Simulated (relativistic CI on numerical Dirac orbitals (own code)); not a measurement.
## The 1-electron sequence from Tl⁸⁰⁺ to Fm⁹⁹⁺

Computed by Dirac equation for one electron, model QED (radiative potential, 1s self-energy scaled to tabulated hydrogen-like ionisation energies) (own radial code, finite nucleus).

Configurations in the expansion: 1s, 2s, 2p, 3s, 3p, 3d. Levels of other configurations are missing.

Energies above each ion's lowest level, in eV. Levels are followed by their leading LS label, which can pass from one level to another where the coupling changes.

| Ion | 1s ²S1/2 | 2p ²P°1/2 | 2s ²S1/2 | 2p ²P°3/2 | 3p ²P°1/2 |
| --- | --- | --- | --- | --- | --- |
| Tl⁸⁰⁺ | 0 | 73264 | 73300 | 75772 | 87625 |
| Pb⁸¹⁺ | 0 | 75283 | 75322 | 77936 | 90064 |
| Bi⁸²⁺ | 0 | 77339 | 77380 | 80145 | 92550 |
| At⁸⁴⁺ | 0 | 81565 | 81611 | 84698 | 97663 |
| Rn⁸⁵⁺ | 0 | 83732 | 83782 | 87042 | 100290 |
| Fr⁸⁶⁺ | 0 | 85943 | 85996 | 89437 | 102970 |
| Ra⁸⁷⁺ | 0 | 88194 | 88250 | 91882 | 105700 |
| Ac⁸⁸⁺ | 0 | 90488 | 90548 | 94379 | 108480 |
| Th⁸⁹⁺ | 0 | 92819 | 92883 | 96923 | 111320 |
| Pa⁹⁰⁺ | 0 | 95201 | 95269 | 99528 | 114210 |
| Cm⁹⁵⁺ | ? | ? | ? | ? | ? |
| Bk⁹⁶⁺ | 0 | 110420 | 110530 | 116340 | 132780 |
| Cf⁹⁷⁺ | 0 | 113130 | 113240 | 119360 | 136090 |
| Es⁹⁸⁺ | 0 | 115890 | 116010 | 122440 | 139470 |
| Fm⁹⁹⁺ | 0 | 118700 | 118830 | 125590 | 142910 |

Q: Fill in the row of Cm⁹⁵⁺.

A: 1s ²S1/2 0, 2p ²P°1/2 107770, 2s ²S1/2 107860, 2p ²P°3/2 113380, 3p ²P°1/2 129530 (eV).

The lowest level keeps the configuration 1s and J = 1/2 throughout.

Between Z = 97 and 100 the energy of 2p ²P°1/2 follows a local power law Z^2.4. For orientation: electrostatic splittings inside a shell grow about linearly with the screened charge, excitations that change n as its square, and fine structure as its fourth power; written in Z itself the exponents are larger, since the screened charge grows faster in proportion.

Timing: 15 timed runs behind this took 0.09 to 0.12 s of wall time each (median 0.09 s), on one thread (processor not recorded).
